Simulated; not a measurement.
Reaction (formal exchange of groups at a Ge–N bond): `[OH][GeH2][NH]CF` + `[OH][GeH3]` → `[OH][GeH2][GeH2][OH]` + `NCF`

Gas-phase electronic energies from the program, PBE0-D4/def2-TZVP geometries. CCSD(T)/CBS adds triple-zeta CCSD(T) − MP2 to the extrapolated MP2 energy (def2 sets, frozen cores). Functionals use def2-TZVPP. B3LYP here is the variant with VWN-RPA as its local correlation; programs differ in this. HSE06 is defined as in plane-wave codes. For Ge outer-core shells are correlated without core-valence functions, which leaves a few kJ/mol of doubt a bond. Scalar relativity is left out up to krypton. One conformer a species, not always the lowest.

`[OH][GeH2][NH]CF`:

Z-matrix (Å, degrees):
```
Ge
N 1 1.845
O 1 1.777 2 111.6
H 1 1.529 2 109.4 3 115.6
H 1 1.538 2 104.9 3 -120.4
C 2 1.400 1 118.5 3 75.0
H 2 1.010 1 115.3 3 -63.6
H 3 0.962 1 110.9 2 -46.8
F 6 1.416 2 112.7 1 -62.8
H 6 1.092 2 111.7 1 178.3
H 6 1.093 2 110.8 1 54.8
```

`[OH][GeH3]`:

Z-matrix (Å, degrees):
```
Ge
O 1 1.783
H 1 1.531 2 104.3
H 1 1.541 2 109.9 3 119.6
H 1 1.541 2 109.9 3 -119.6
H 2 0.959 1 112.7 3 180.0
```

`[OH][GeH2][GeH2][OH]`:

```xyz
10

O     1.537    0.635   -1.841
Ge    0.104    0.934   -0.809
Ge   -0.392   -1.055    0.521
O    -1.573   -0.650    1.804
H     2.343    0.532   -1.330
H    -1.005    1.283   -1.811
H     0.380    2.142    0.117
H    -1.087   -2.162   -0.283
H     0.903   -1.603    1.167
H    -1.210   -0.055    2.464
```

`NCF`:

```xyz
7

N    -0.025   -0.364    0.816
C    -0.077   -0.023   -0.544
F     0.352    1.289   -0.814
H     0.912   -0.340    1.190
H    -0.635    0.205    1.386
H     0.575   -0.679   -1.123
H    -1.103   -0.088   -0.911
```

```tsv
level	ΔE (kJ/mol)	difference from CCSD(T)/CBS
LDA (SPW92)	-6.8	-9.3
PBE-D4	-13.9	-16.4
revPBE-D4	-9.9	-12.4
BLYP-D4	-8.3	-10.8
B97M-V	3.5	1.0
PBE0-D4	-9.6	-12.1
B3LYP-D4	-5.7	-8.2
r2SCANh-D4	-4.0	-6.5
r2SCAN0-D4	-3.2	-5.7
HSE06-D4	-9.9	-12.4
BHLYP-D4	-0.8	-3.3
CAM-B3LYP-D4	1.8	-0.7
ωB97X-V	3.1	0.6
ωB97M-V	1.0	-1.5
B2PLYP	-0.5	-3.0
PBE-QIDH	0.2	-2.3
PBE	-15.8	-18.3
revPBE	-18.7	-21.2
BLYP	-13.1	-15.6
r2SCAN	-5.0	-7.5
PBE0	-11.0	-13.5
B3LYP	-8.5	-11.0
r2SCANh	-4.5	-7.0
r2SCAN0	-3.7	-6.2
HSE06	-11.1	-13.6
BHLYP	-0.9	-3.4
CAM-B3LYP	0.6	-1.9
LC-ωPBE	-0.3	-2.8
RPA@PBE/def2-TZVPP	7.4	4.9
HF/def2-SVP	14.9	12.4
CCSD/def2-SVP	16.7	14.2
MP2/def2-TZVPP	8.7	6.2
SCS-MP2/def2-TZVPP	10.0	7.5
CCSD/def2-TZVPP	5.0	2.5
CCSD(T)/def2-TZVPP	5.6	3.1
HF/def2-QZVPP	8.7	6.2
MP2/def2-QZVPP	6.9	4.4
SCS-MP2/def2-QZVPP	8.6	6.1
HF/CBS(def2)	8.7	6.2
CCSD/CBS(def2)	1.8	-0.7
CCSD(T)/CBS	2.5	0
```

Largest T1 diagnostic among the species: 0.012.

At CCSD(T), def2-SVP lies +14.8 kJ/mol from the extrapolated value and def2-TZVPP +3.1 kJ/mol. Leaving LDA and LC-ωPBE aside and taking each functional with its dispersion term where it has one, the values spread over 17.4 kJ/mol, from PBE-D4 to B97M-V. LDA lies +9.0 kJ/mol from PBE without D4. From BLYP to BHLYP (50 % exact exchange), in def2-TZVPP and without D4, ΔE moves by +12.2 kJ/mol.

CCSD(T)/CBS has its own doubt, a few kJ/mol and more with outer-core shells, so smaller differences from it don't rank the levels.

Wall-clock times of runs on species here (6 to 11 atoms): LC-wPBE/def2-TZVPP single point (3 runs), 0.4 to 3 s each; PBE0-D4/def2-TZVPP single point (4 runs), 0.4 to 3.7 s each; B3LYP-D4/def2-TZVPP single point (4 runs), 0.55 to 5.5 s each; B97M-V/def2-TZVPP single point (4 runs), 1.1 to 12 s each; MP2/def2-QZVPP single point (3 runs), 6 to 29 s each; CCSD(T)/def2-TZVPP single point (4 runs), 2.5 s to 5.4 min each. They ran on 2 to 4 threads of various AMD EPYC, Arm Neoverse and Intel Xeon processors. The hosts were shared, so the times are rough. The program was a development build.
